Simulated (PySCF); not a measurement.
Parent: `[CH:1]1=[CH:2][C@@H:3]2[CH:4]=[CH:5][C@H:6]1[CH2:7]2`, C7H8.

Method: PySCF, PBE0-D3(BJ)/def2-SVP geometry optimisation, gas phase. One conformer each, not checked by frequencies here.

```
coordinate of the parent    value
                   C1=C2  1.336 Å
                   C2–C3  1.535 Å
                   C3–C4  1.535 Å
                   C4=C5  1.336 Å
                   C5–C6  1.535 Å
                   C6–C7  1.548 Å
                   C1–C6  1.535 Å
                   C3–C7  1.548 Å
                C2–C1–C6   107.0°
                C1–C2–C3   107.0°
                C2–C3–C4   107.4°
                C2–C3–C7    98.4°
                C4–C3–C7    98.4°
                C3–C4–C5   107.0°
                C4–C5–C6   107.0°
                C5–C6–C7    98.4°
                C1–C6–C5   107.4°
                C1–C6–C7    98.4°
                C3–C7–C6    92.3°
```

**Question.** How does the shared frame change in `[CH3:1][Se:2][C:3]1=[CH:4][C@H:5]2[CH:6]=[CH:7][C@@H:8]1[CH2:9]2` with C1–Se2–C3–C4 1°, C8H10Se? Atoms pair as C1 = C3, C2 = C4, C3 = C5, C4 = C6, C5 = C7, C6 = C8, C7 = C9 (parent first).

**Answer.** 
```tsv
parent	relative	value in the relative	change
C1=C2	C3=C4	1.343 Å	+0.007
C2–C3	C4–C5	1.536 Å	+0.001
C3–C4	C5–C6	1.535 Å	0.000
C4=C5	C6=C7	1.337 Å	+0.001
C5–C6	C7–C8	1.532 Å	-0.003
C6–C7	C8–C9	1.546 Å	-0.002
C1–C6	C3–C8	1.539 Å	+0.004
C3–C7	C5–C9	1.546 Å	-0.002
C2–C1–C6	C4–C3–C8	107.2°	+0.2
C1–C2–C3	C3–C4–C5	106.3°	-0.7
C2–C3–C4	C4–C5–C6	107.4°	0.0
C2–C3–C7	C4–C5–C9	98.8°	+0.4
C4–C3–C7	C6–C5–C9	98.7°	+0.3
C3–C4–C5	C5–C6–C7	107.0°	0.0
C4–C5–C6	C6–C7–C8	106.8°	-0.2
C5–C6–C7	C7–C8–C9	99.0°	+0.6
C1–C6–C5	C3–C8–C7	106.9°	-0.5
C1–C6–C7	C3–C8–C9	98.3°	-0.1
C3–C7–C6	C5–C9–C8	92.2°	-0.1
```

Of the parent's bonds, C1–C2 changes most (+0.007 Å). Bonds of the relative outside the shared frame: C1–Se2 1.936, Se2–C3 1.871 Å. Point group C2v → C1.

**Question.** How does the shared frame change in `[F:1][C:2]1=[CH:3][C@@H:4]2[CH:5]=[CH:6][C@H:7]1[CH2:8]2`, C7H7F? Atoms pair as C1 = C2, C2 = C3, C3 = C4, C4 = C5, C5 = C6, C6 = C7, C7 = C8 (parent first).

**Answer.** 
```json
{"parent": "C1=C2", "relative": "C2=C3", "value in the relative": "1.333 Å", "change": "-0.003"}
{"parent": "C2–C3", "relative": "C3–C4", "value in the relative": "1.535 Å", "change": "0.000"}
{"parent": "C3–C4", "relative": "C4–C5", "value in the relative": "1.538 Å", "change": "+0.003"}
{"parent": "C4=C5", "relative": "C5=C6", "value in the relative": "1.336 Å", "change": "0.000"}
{"parent": "C5–C6", "relative": "C6–C7", "value in the relative": "1.538 Å", "change": "+0.003"}
{"parent": "C6–C7", "relative": "C7–C8", "value in the relative": "1.547 Å", "change": "-0.001"}
{"parent": "C1–C6", "relative": "C2–C7", "value in the relative": "1.524 Å", "change": "-0.011"}
{"parent": "C3–C7", "relative": "C4–C8", "value in the relative": "1.549 Å", "change": "+0.001"}
{"parent": "C2–C1–C6", "relative": "C3–C2–C7", "value in the relative": "109.6°", "change": "+2.6"}
{"parent": "C1–C2–C3", "relative": "C2–C3–C4", "value in the relative": "104.6°", "change": "-2.4"}
{"parent": "C2–C3–C4", "relative": "C3–C4–C5", "value in the relative": "108.0°", "change": "+0.6"}
{"parent": "C2–C3–C7", "relative": "C3–C4–C8", "value in the relative": "99.3°", "change": "+0.9"}
{"parent": "C4–C3–C7", "relative": "C5–C4–C8", "value in the relative": "98.3°", "change": "-0.1"}
{"parent": "C3–C4–C5", "relative": "C4–C5–C6", "value in the relative": "107.1°", "change": "+0.1"}
{"parent": "C4–C5–C6", "relative": "C5–C6–C7", "value in the relative": "106.7°", "change": "-0.3"}
{"parent": "C5–C6–C7", "relative": "C6–C7–C8", "value in the relative": "98.6°", "change": "+0.2"}
{"parent": "C1–C6–C5", "relative": "C2–C7–C6", "value in the relative": "106.9°", "change": "-0.5"}
{"parent": "C1–C6–C7", "relative": "C2–C7–C8", "value in the relative": "97.4°", "change": "-1.0"}
{"parent": "C3–C7–C6", "relative": "C4–C8–C7", "value in the relative": "92.2°", "change": "-0.1"}
```

Of the parent's bonds, C1–C6 changes most (-0.011 Å). Bonds of the relative outside the shared frame: F1–C2 1.323 Å. Point group C2v → C1.

**Question.** How does the shared frame change in `[CH3:1][N:2]([CH3:3])[C:4]1=[CH:5][C@@H:6]2[CH:7]=[CH:8][C@H:9]1[CH2:10]2`, C9H13N? Atoms pair as C1 = C4, C2 = C5, C3 = C6, C4 = C7, C5 = C8, C6 = C9, C7 = C10 (parent first).

**Answer.** 
```json
{"parent": "C1=C2", "relative": "C4=C5", "value in the relative": "1.351 Å", "change": "+0.015"}
{"parent": "C2–C3", "relative": "C5–C6", "value in the relative": "1.534 Å", "change": "-0.001"}
{"parent": "C3–C4", "relative": "C6–C7", "value in the relative": "1.536 Å", "change": "+0.001"}
{"parent": "C4=C5", "relative": "C7=C8", "value in the relative": "1.338 Å", "change": "+0.002"}
{"parent": "C5–C6", "relative": "C8–C9", "value in the relative": "1.531 Å", "change": "-0.004"}
{"parent": "C6–C7", "relative": "C9–C10", "value in the relative": "1.546 Å", "change": "-0.002"}
{"parent": "C1–C6", "relative": "C4–C9", "value in the relative": "1.541 Å", "change": "+0.006"}
{"parent": "C3–C7", "relative": "C6–C10", "value in the relative": "1.543 Å", "change": "-0.005"}
{"parent": "C2–C1–C6", "relative": "C5–C4–C9", "value in the relative": "106.8°", "change": "-0.2"}
{"parent": "C1–C2–C3", "relative": "C4–C5–C6", "value in the relative": "106.3°", "change": "-0.7"}
{"parent": "C2–C3–C4", "relative": "C5–C6–C7", "value in the relative": "107.6°", "change": "+0.2"}
{"parent": "C2–C3–C7", "relative": "C5–C6–C10", "value in the relative": "98.9°", "change": "+0.5"}
{"parent": "C4–C3–C7", "relative": "C7–C6–C10", "value in the relative": "98.6°", "change": "+0.2"}
{"parent": "C3–C4–C5", "relative": "C6–C7–C8", "value in the relative": "107.0°", "change": "0.0"}
{"parent": "C4–C5–C6", "relative": "C7–C8–C9", "value in the relative": "106.7°", "change": "-0.3"}
{"parent": "C5–C6–C7", "relative": "C8–C9–C10", "value in the relative": "98.8°", "change": "+0.4"}
{"parent": "C1–C6–C5", "relative": "C4–C9–C8", "value in the relative": "107.4°", "change": "0.0"}
{"parent": "C1–C6–C7", "relative": "C4–C9–C10", "value in the relative": "98.4°", "change": "0.0"}
{"parent": "C3–C7–C6", "relative": "C6–C10–C9", "value in the relative": "92.2°", "change": "-0.1"}
```

Of the parent's bonds, C1–C2 changes most (+0.015 Å). Bonds of the relative outside the shared frame: C1–N2 1.442, N2–C3 1.437, N2–C4 1.376 Å. Point group C2v → C1.

Timing: 4 timed runs behind this (PBE0-D3(BJ)/def2-SVP geometry optimisation; inputs of 15 to 23 atoms) needed 25 s to 3.9 min of wall time each, on one thread of Arm Neoverse N1 or Arm Neoverse V2. The hosts were shared, so the times are rough.
